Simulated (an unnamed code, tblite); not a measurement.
Spin states of MnH(CO)5 (C₅HMnO₅), formally d⁶, each relaxed with PBE-D4/def2-SVP in the unnamed code. Electronic energies in the gas phase.

The xTB rows come from tblite. LC-ωPBE has ω = 0.4 bohr⁻¹.

Singlet geometry (C4v within 0.1 Å):

```xyz
12

Mn    0.041    0.019   -0.003
H     1.460    0.698   -0.097
C    -1.610   -0.770    0.107
O    -2.654   -1.269    0.177
C    -0.391    1.302   -1.240
O    -0.612    2.128   -2.018
C     0.901   -1.058    1.206
O     1.488   -1.709    1.960
C    -0.203    1.262    1.324
O    -0.307    2.063    2.151
C     0.709   -1.020   -1.358
O     1.176   -1.647   -2.209
```

Triplet geometry:

Cartesian coordinates in Å:
```
Mn 0.098 0.031 0.023
H 1.433 0.846 -0.301
C -1.588 -0.305 -0.679
O -2.623 -0.479 -1.162
C 0.418 1.167 -1.364
O 0.625 1.899 -2.248
C -0.230 -1.361 1.826
O 0.521 -1.597 2.680
C -0.383 1.361 1.238
O -0.686 2.246 1.922
C 0.943 -1.462 -0.703
O 1.473 -2.345 -1.233
```

Run but left out: PBE-QIDH/def2-TZVP (singlet: restricted singlet, unstable in another Hartree–Fock run and untested here).

Only these spin states were relaxed. A quintet, which d6 allows, wasn't run and may lie lower.

**Question.** Estimate which spin state lies lowest at each of these levels, and by how much: GFN1-xTB; GFN2-xTB; PBE-D4/def2-TZVP; r2SCAN-D4/def2-TZVP; PBE0-D4/def2-TZVP; LC-ωPBE/def2-TZVP.

**Answer.** 
| level | triplet − singlet (kcal/mol) | lowest of these | remarks |
| --- | --- | --- | --- |
| GFN1-xTB | 61.4 | singlet | – |
| GFN2-xTB | 80.5 | singlet | – |
| PBE-D4/def2-TZVP | 66.1 | singlet | restricted SCF unstable in HF (singlet) |
| r2SCAN-D4/def2-TZVP | 64.3 | singlet | restricted SCF unstable in HF (singlet) |
| PBE0-D4/def2-TZVP | 63.1 | singlet | restricted SCF unstable in HF (singlet) |
| LC-ωPBE/def2-TZVP | 66.6 | singlet | restricted SCF unstable in HF (singlet) |

Change of the triplet − singlet gap on mixing in exact exchange, in kcal/mol: PBE to PBE0 (25 % exact exchange) -3.0. The xTB methods have no spin-polarisation term.

| state | donor atoms | mean metal–ligand distance (Å) | range (Å) | Mulliken spin on the metal (PBE0) |
| --- | --- | --- | --- | --- |
| singlet | 6 | 1.791 | 1.58–1.83 | 0 |
| triplet | 6 | 1.884 | 1.60–2.30 | 1.72 |

⟨S²⟩ at PBE0-D4/def2-TZVP: singlet 0.00 (pure 0.00), triplet 2.06 (pure 2.00).

Wall time of the runs with 12 atoms in the input: PBE-D4/def2-TZVP single point in the unnamed code (2 runs), 2.9 to 5.5 s each on 4 threads; r2SCAN-D4/def2-TZVP single point in the unnamed code (2 runs), 6 to 11 s each on 4 threads; LC-wPBE/def2-TZVP single point in the unnamed code (2 runs), 4.5 to 19 s each on 4 threads; PBE0-D4/def2-TZVP single point in the unnamed code (2 runs), 10 to 17 s each on 4 threads; PBE-D4/def2-SVP relaxation in the unnamed code (2 runs), 7.5 to 45 s each on 4 threads. They ran on Intel Xeon 6975P-C. The hosts were shared, and the unnamed code was a development build.
